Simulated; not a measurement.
Results of a calculation; reference values are marked as such.
Ds I, 110 electrons, occupied as [Hg] 5f14 6p5.5 6d9 7s1 7d0.5 (fractional occupations, a model configuration).

Level of theory: scalar-relativistic Kohn-Sham, PBE, spin-polarised, spherical densities, finite nucleus; open shells are filled with parallel spins first (spin-orbit coupling, left out, can overturn this in heavy ions); Fermi nuclear charge, rms radius 6.05 fm (estimated from 0.836 A^(1/3) + 0.57 fm) (a radial shooting solver on a logarithmic mesh with Libxc functionals).

Energy parts (hartree):
| part | energy |
|---|---|
| total | -44673.3166 |
| kinetic | 58203.9892 |
| electron-nucleus | -118221.8577 |
| Hartree | 16003.5963 |
| exchange-correlation | -659.0445 |

Orbitals (lengths in bohr, moments of r in powers of bohr; <r^-3> diverges for s and p1/2):
| orbital | occ. | eigenvalue (hartree) | <r^-3> |
|---|---|---|---|
| 1s up | 1 | -6722.329 | - |
| 1s down | 1 | -6722.326 | - |
| 2s up | 1 | -1356.174 | - |
| 2s down | 1 | -1356.172 | - |
| 2p up | 3 | -1032.414 | 106400 |
| 2p down | 3 | -1032.411 | 106400 |
| 3s up | 1 | -361.5187 | - |
| 3s down | 1 | -361.5171 | - |
| 3p up | 3 | -274.8946 | 27770 |
| 3p down | 3 | -274.8930 | 27770 |
| 3d up | 5 | -220.1674 | 2505 |
| 3d down | 5 | -220.1655 | 2505 |
| 4s up | 1 | -102.0722 | - |
| 4s down | 1 | -102.0695 | - |
| 4p up | 3 | -74.01931 | 7994 |
| 4p down | 3 | -74.01666 | 7994 |
| 4d up | 5 | -53.18326 | 678.1 |
| 4d down | 5 | -53.18031 | 678.1 |
| 4f up | 7 | -33.54030 | 158.9 |
| 4f down | 7 | -33.53749 | 158.9 |
| 5s up | 1 | -25.90235 | - |
| 5s down | 1 | -25.89667 | - |
| 5p up | 3 | -16.62813 | 2245 |
| 5p down | 3 | -16.62302 | 2245 |
| 5d up | 5 | -9.12010 | 166.7 |
| 5d down | 5 | -9.11406 | 166.7 |
| 5f up | 7 | -2.23934 | 27.26 |
| 5f down | 7 | -2.22794 | 27.35 |
| 6s up | 1 | -4.52922 | - |
| 6s down | 1 | -4.50647 | - |
| 6p up | 3 | -2.12166 | 421.7 |
| 6p down | 2.5 | -2.08757 | 425.0 |
| 6d up | 5 | -0.37126 | 16.05 |
| 6d down | 4 | -0.32780 | 16.11 |
| 7s up | 1 | -0.42659 | - |
| 7d up | 0.5 | -0.01808 | 0.03561 |

The highest occupied level is 7d up at -0.492 eV. The electron density at the nucleus is 3.363e+07 e/bohr^3 (large components only). The spin density at the nucleus is 1337 e/bohr^3 (1s -1, 2s 1, 3s 3, 4s 2, 5s 3, 6s -56, 7s 1385). The density falls to 0.001 e/bohr^3 at r = 4.25 bohr.

Empty levels of this run are not shown, since the potential may be unsettled where no density lies.

The run behind this took 1.6 s (wall time) on one thread (processor not recorded).
